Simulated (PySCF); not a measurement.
A PySCF script (with the pyscf-properties extension) for the NMR shieldings of `[SeH]C[SiH](F)F`, CH₄F₂SeSi, on a GFN2-xTB geometry:

```python
import basis_set_exchange as bse
import numpy as np
from pyscf import gto, dft
from pyscf.prop import nmr

atoms = """
F    -0.751113    1.394809    0.985714
Si   -1.019866    0.427156   -0.255982
F    -2.341614   -0.351721    0.191411
C     0.404985   -0.813731   -0.347386
Se    2.143754    0.052240   -0.720204
H    -1.294772    1.229442   -1.419571
H     0.271419   -1.522741   -1.164163
H     0.517093   -1.384343    0.576348
H     2.083674    0.974883    0.390914
"""
names = dict.fromkeys(["F", "Si", "C", "Se", "H"], "pcSseg-1")
basis = {el: gto.basis.parse(bse.get_basis(n, elements=[el], fmt="nwchem")) for el, n in names.items()}
mol = gto.M(atom=atoms, basis=basis, charge=0, verbose=0)
mf = dft.RKS(mol, xc="PBE0")
mf.grids.level = 2
mf.grids.alignment = dft.numint.BLKSIZE   # the property module wants whole blocks of grid points
mf.conv_tol = 1e-9
mf.kernel()

calc = nmr.RKS(mf)   # GIAO
C = mf.mo_coeff
Co = C[:, mf.mo_occ > 0]
resp = mf.gen_response(singlet=True, hermi=2)
def vind(x):   # induced exchange potential for any number of trial vectors
    d = np.einsum("pi,xij,qj->xpq", C, 2 * x.reshape(-1, C.shape[1], Co.shape[1]), Co, optimize=True)
    return np.einsum("xpq,pi,qj->xij", resp(d - d.transpose(0, 2, 1)), C, Co, optimize=True).ravel()
mo1, _ = nmr.rhf.solve_mo1(calc, with_cphf=vind)
sigma = calc.kernel(mo1)
for i, s in enumerate(sigma):   # ppm
    print("%2d %-2s %9.2f" % (i, mol.atom_pure_symbol(i), np.trace(s) / 3))
```

**Question.** Give the expected output.

**Answer.** 
```
 0 F     339.85
 1 Si    365.11
 2 F     318.87
 3 C     179.47
 4 Se   1975.75
 5 H      26.85
 6 H      30.70
 7 H      29.27
 8 H      29.87
```

These numbers come from an equivalent density-fitted implementation of the same equations, which agrees with the script to about 0.01 ppm for H and up to a few tenths of a ppm for heavy atoms, so last digits may differ.

Relativistic effects, spin–orbit coupling among them, are left out; they matter for Se and for the light atoms bonded to it.

Size and cost of the density-fitted run: 136 basis functions, 29 s wall time on 1 thread of an Arm Neoverse N1, shared host; peak memory 0.66 GiB.
